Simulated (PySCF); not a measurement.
C3H6OSi, SMILES O=C1CC[SiH2]1.

Geometry optimised at ωB97X-D3(BJ)/def2-SVP. This is a generated structure with no PubChem entry under its InChIKey; it may be hypothetical.

Two levels are set side by side: PBE/def2-TZVP (PySCF) and CAM-B3LYP/def2-TZVP (PySCF). Same geometry, gas phase. Differences are taken from unrounded values.

| quantity | PBE |
|---|---|
| orbital gap (eV) | 2.78 |
| highest occupied level (eV) | -5.33 |
| lowest empty level (eV) | -2.56 |
| dipole moment (D) | 2.62 |
| mean polarisability (bohr³) | 66.6 |

Question: These are the PBE values. What does CAM-B3LYP give? (Estimate from the structure and the level; the computed values follow.)

Answer: 
```csv
quantity,CAM-B3LYP,PBE minus CAM-B3LYP
orbital gap (eV),7.76,-4.98
highest occupied level (eV),-8.00,2.67
lowest empty level (eV),-0.24,-2.32
dipole moment (D),2.94,-0.32
mean polarisability (bohr³),62.7,3.9
```

Without exact exchange PBE keeps part of each electron's self-repulsion, which lifts occupied levels and narrows the gap. PBE's more diffuse valence density responds more strongly to a field. Differences between two approximate levels are no errors against the true value.

Rough cost on one machine, each run with all the roots and properties that it gave: CAM-B3LYP against PBE within a factor of 2.
